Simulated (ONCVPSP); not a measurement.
# Before and after: ONCV potential for Ra

radium, optimised norm-conserving Vanderbilt (ONCV), made with ONCVPSP 4.0.1 (PBEsol, scalar-relativistic). Core [Xe] 4f14 5d10, reference 6s2 6p6 7s2. Waves: 6s+7s: rc 2.35 bohr, ncon 3, nbas 6, qcut 5.2 1/bohr, 2 projectors; 6p: rc 2.70 bohr, ncon 4, nbas 8, qcut 6.3 1/bohr, 1 projector; d scattering state at 0.15 Ha: rc 2.95 bohr, ncon 3, nbas 6, qcut 3.2 1/bohr, 1 projector. Local part: polynomial inside 2.05 bohr (lpopt 5, dvloc0 0 Ha). Core correction: none.

In the d channel the program set the typed energies aside and used 0.050 Ha.

Change: all radii scaled by about 1.26 (s 2.96, p 3.40, d 3.72 bohr); local potential polynomial inside 2.58 bohr (lpopt 5, dvloc0 0 Ha).

Cutoffs: the cutoffs (Ha) at which the residual kinetic energy of the hardest occupied pseudo-wave falls to 1 and 0.1 mHa per electron; they do not see the model core or the augmentation charge, which bear on the density cutoff. Errors are all-electron minus pseudo energies relative to the spin-unpolarised reference configuration.

Task: How do hardness, ghosts and transferability respond?

Result: The potential gets softer (10 Ha and 12 Ha → 6.6 Ha and 11 Ha); of the 4 tests that both files solve, the error grows in 2 and shrinks in 0 by more than 15 % and 0.3 meV (median size 1.2 → 1.5 meV); neither file shows a bound ghost. A larger radius leaves more room for a smooth pseudo-wave, so fewer plane waves are needed.

```csv
quantity,base,changed
"cutoff, loose",10 Ha,6.6 Ha
"cutoff, tight",12 Ha,11 Ha
loose cutoff by channel,"s 9.3 Ha, p 10 Ha","s 6.6 Ha, p 4.0 Ha"
bound ghosts,none,none
GHOST(+) flags under 300 eV,s at 81.6 eV,s at 137.7 eV
"error for 6s2 6p6 7s1, meV [ΔE 5.47 eV]",-0.8,-1.0
"error for 6s2 6p6 7s0, meV [ΔE 15.55 eV]",-1.5,-2.1
"error for 6s2 6p6 7s1.5, meV [ΔE 2.18 eV]",-0.3,-0.4
"error for 6s2 6p6 7s0 7p1, meV [ΔE 8.54 eV]",+41,+71
```

Cost: of two timed runs behind this, the shorter took 4.8 s of wall time and the longer 5.2 s, on one thread (processor not recorded).
